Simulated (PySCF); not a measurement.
Species: B(py)H3, C5H8BN.
Cartesian coordinates in Å at the PBE0-D3(BJ)/def2-SVP level; atoms count from 1:
```
atom  x, y, z in Å
B1    -0.0131   -0.0038   -2.2607
N2     0.0119   -0.0321   -0.6613
C3     1.0321    0.5169    0.0121
C4     1.0595    0.5608    1.3988
C5    -0.0021    0.0123    2.1130
C6    -1.0560   -0.5612    1.4056
C7    -1.0117   -0.5669    0.0192
H8     1.8324    0.9219   -0.6086
H9     1.9115    1.0177    1.9045
H10   -0.0069    0.0280    3.2049
H11   -1.9096   -1.0081    1.9173
H12   -1.7998   -1.0043   -0.5959
H13    1.1538    0.0360   -2.6279
H14   -0.6257    1.0184   -2.5592
H15   -0.6092   -1.0118   -2.6178
```

The calculation used PySCF, PBE0-D3(BJ)/def2-SVP geometry optimisation, gas phase.

Take the most abundant isotopes and a rigid rotor. The values belong to one conformer.

Q: What are A, B and C (cm⁻¹)?

A: Ia = 88.67, Ib = 198.37, Ic = 282.85 u·Å²; 505379 MHz·u·Å²/I gives 5699, 2548 and 1787 MHz, that is A = 0.19011, B = 0.08498, C = 0.05960 cm⁻¹.

Q: What kind of rotor is it?

A: An asymmetric top: κ = (2 × 2548 − 5699 − 1787)/(5699 − 1787) = -0.61.

Q: What does the inertial defect say?

A: Not planar: Δ = Ic − Ia − Ib = -4.19 u·Å². For a rigid frame Δ = −2 Σ m c², so Σ m c² = 2.10 u·Å² lies off the ab plane: 2.07 from hydrogen and 0.02 from heavier atoms. The atom farthest from that plane is 1.21 Å away.

Q: Where do the levels up to J = 5 lie, in K?

A: Above 0(0,0), as E/k:
J = 1: 1(0,1) 0.208, 1(1,1) 0.359, 1(1,0) 0.396
J = 2: 2(0,2) 0.618, 2(1,2) 0.739, 2(1,1) 0.848, 2(2,1) 1.302, 2(2,0) 1.308
J = 3: 3(0,3) 1.220, 3(1,3) 1.305, 3(1,2) 1.523, 3(2,2) 1.926, 3(2,1) 1.954, 3(3,1) 2.777, 3(3,0) 2.778
J = 4: 4(0,4) 2.001, 4(1,4) 2.054, 4(1,3) 2.415, 4(2,3) 2.754, 4(2,2) 2.833, 4(3,2) 3.619, 4(3,1) 3.623, 4(4,1) 4.797, 4(4,0) 4.797
J = 5: 5(0,5) 2.952, 5(1,5) 2.982, 5(1,4) 3.514, 5(2,4) 3.781, 5(2,3) 3.948, 5(3,3) 4.674, 5(3,2) 4.690, 5(4,2) 5.850, 5(4,1) 5.850, 5(5,1) 7.364, 5(5,0) 7.364

Q: Predict some low-J microwave lines.

A: The dipole components are |μa| = 6.65 D, |μb| = 0.01 D, |μc| = 0.04 D. Intensities carry the squares of the components, which stand as 1.00 : 0.00 : 0.00 (a : b : c). Some lines, for components of 0.1 D or more:

| type | branch | J(Ka,Kc) | MHz | lower level (cm⁻¹) |
| --- | --- | --- | --- | --- |
| a | Q | 5(3,2) ← 5(3,3) | 332 | 3.249 |
| a | Q | 1(1,0) ← 1(1,1) | 761 | 0.250 |
| a | R | 1(0,1) ← 0(0,0) | 4334 | 0.000 |
| a | Q | 3(1,2) ← 3(1,3) | 4553 | 0.907 |
| a | Q | 4(1,3) ← 4(1,4) | 7524 | 1.427 |
| a | R | 2(1,1) ← 1(1,0) | 9430 | 0.275 |
| a | R | 3(1,2) ← 2(1,1) | 14061 | 0.590 |
| a | R | 4(1,4) ← 3(1,3) | 15605 | 0.907 |
| a | R | 4(3,2) ← 3(3,1) | 17548 | 1.930 |
| a | R | 4(3,1) ← 3(3,0) | 17621 | 1.931 |
| a | R | 4(1,3) ← 3(1,2) | 18575 | 1.059 |
| a | R | 5(0,5) ← 4(0,4) | 19829 | 1.390 |
| a | R | 5(2,4) ← 4(2,3) | 21401 | 1.914 |
| a | R | 5(4,1) ← 4(4,0) | 21950 | 3.334 |
| a | R | 5(3,2) ← 4(3,1) | 22223 | 2.518 |
| a | R | 5(1,4) ← 4(1,3) | 22907 | 1.678 |

No PBE0-D3(BJ)/def2-SVP frequencies stand behind this structure, so it isn't proved a minimum. No vibrational averaging or centrifugal distortion is included, and the geometry carries the error of its method. A rigid rotor knows nothing of internal rotation, which can split or shift real lines. Quadrupole hyperfine structure (11B, 14N) is left out.

Cost: the PBE0-D3(BJ)/def2-SVP geometry optimisation behind this (15 atoms in its input) took 3.1 min of wall time on one thread of AMD EPYC, with a peak memory of 0.59 GiB. The host was shared with other jobs, which can slow a run.
